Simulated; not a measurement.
Reactions of C₂H₆BFS (`CCB(F)S`).

Gas-phase electronic energies from the program, PBE0-D4/def2-TZVP geometries. CBS: MP2 limit from def2 TZ/QZ plus the TZ coupled-cluster correction, frozen cores. This one scheme is used for every species. For Br, Ge, Se outer-core shells are correlated without core-valence functions, which leaves a few kJ/mol of doubt a bond. Scalar relativity is left out up to krypton. One conformer a species, not always the lowest.

**Question.** Order these by ΔE at CCSD(T)/CBS, lowest first. (Best estimate.)
A. `CCB(F)S` + `CC[Si]F` → `CCB(F)F` + `CC[Si]S`
B. `CCB(F)S` + `NC(O)(O)F` → `NB(F)S` + `CCC(O)(O)F`
C. `CCB(F)S` + `C[Se]B(F)Cl` → `CCB(S)Cl` + `C[Se]B(F)F`
D. `CCB(F)S` + `[SiH3][SeH]` → `FBS` + `CC[Se][SiH3]`
E. `CCB(F)S` + `[Cl][GeH2][Br]` → `CCB(S)Br` + `[F][GeH2][Cl]`
F. `CCB(F)S` + `[F][GeH2][Cl]` → `C[CH2][GeH]([F])[Cl]` + `FBS`

**Answer.** B (-25.0 kcal/mol), A (-6.7 kcal/mol), C (-2.4 kcal/mol), F (-0.3 kcal/mol), D (+10.8 kcal/mol), E (+16.4 kcal/mol).

Largest T1 diagnostic: 0.014, for `FBS`.

Wall times of runs on species here: PBE0-D4/def2-TZVP vibrational analysis (14 runs), 15 s to 6.8 min each. They ran on 2 to 4 threads of various AMD EPYC, Arm Neoverse and Intel Xeon processors (where recorded). Some shared hosts; development build.
